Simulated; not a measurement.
Values are calculated unless marked as measured or tabulated.
All-electron atom: Rf3+ in [Rn] 5f14 7s1. Level of theory: Dirac Kohn-Sham, PBE, spin-unpolarised, spherical densities, point nucleus (a radial shooting solver on a logarithmic mesh with Libxc functionals).

Spin-orbit splittings of the eigenvalues, e(l+1/2) - e(l-1/2), with zeta = 2 splitting/(2l+1) and mean radii in bohr:

[
 {"shell": "2p", "occ.": "6", "splitting (eV)": "7211", "zeta (eV)": "4807", "<r> j=l-1/2": "0.03659", "<r> j=l+1/2": "0.04864"},
 {"shell": "3p", "occ.": "6", "splitting (eV)": "1714", "zeta (eV)": "1143", "<r> j=l-1/2": "0.1129", "<r> j=l+1/2": "0.1344"},
 {"shell": "3d", "occ.": "10", "splitting (eV)": "317.4", "zeta (eV)": "126.9", "<r> j=l-1/2": "0.1151", "<r> j=l+1/2": "0.1211"},
 {"shell": "4p", "occ.": "6", "splitting (eV)": "473.5", "zeta (eV)": "315.7", "<r> j=l-1/2": "0.2574", "<r> j=l+1/2": "0.2977"},
 {"shell": "4d", "occ.": "10", "splitting (eV)": "81.64", "zeta (eV)": "32.66", "<r> j=l-1/2": "0.2904", "<r> j=l+1/2": "0.3016"},
 {"shell": "4f", "occ.": "14", "splitting (eV)": "23.20", "zeta (eV)": "6.628", "<r> j=l-1/2": "0.2827", "<r> j=l+1/2": "0.2880"},
 {"shell": "5p", "occ.": "6", "splitting (eV)": "126.8", "zeta (eV)": "84.55", "<r> j=l-1/2": "0.5390", "<r> j=l+1/2": "0.6225"},
 {"shell": "5d", "occ.": "10", "splitting (eV)": "18.45", "zeta (eV)": "7.380", "<r> j=l-1/2": "0.6733", "<r> j=l+1/2": "0.7009"},
 {"shell": "5f", "occ.": "14", "splitting (eV)": "3.001", "zeta (eV)": "0.8573", "<r> j=l-1/2": "0.9225", "<r> j=l+1/2": "0.9502"},
 {"shell": "6p", "occ.": "6", "splitting (eV)": "21.01", "zeta (eV)": "14.01", "<r> j=l-1/2": "1.251", "<r> j=l+1/2": "1.504"},
 {"shell": "6d", "occ.": "0", "splitting (eV)": "1.501", "zeta (eV)": "0.6005", "<r> j=l-1/2": "2.068", "<r> j=l+1/2": "2.173"},
 {"shell": "7p", "occ.": "0", "splitting (eV)": "3.219", "zeta (eV)": "2.146", "<r> j=l-1/2": "3.122", "<r> j=l+1/2": "3.594"}
]

Timing: the run behind this took 0.24 s of wall time on one thread (processor not recorded).
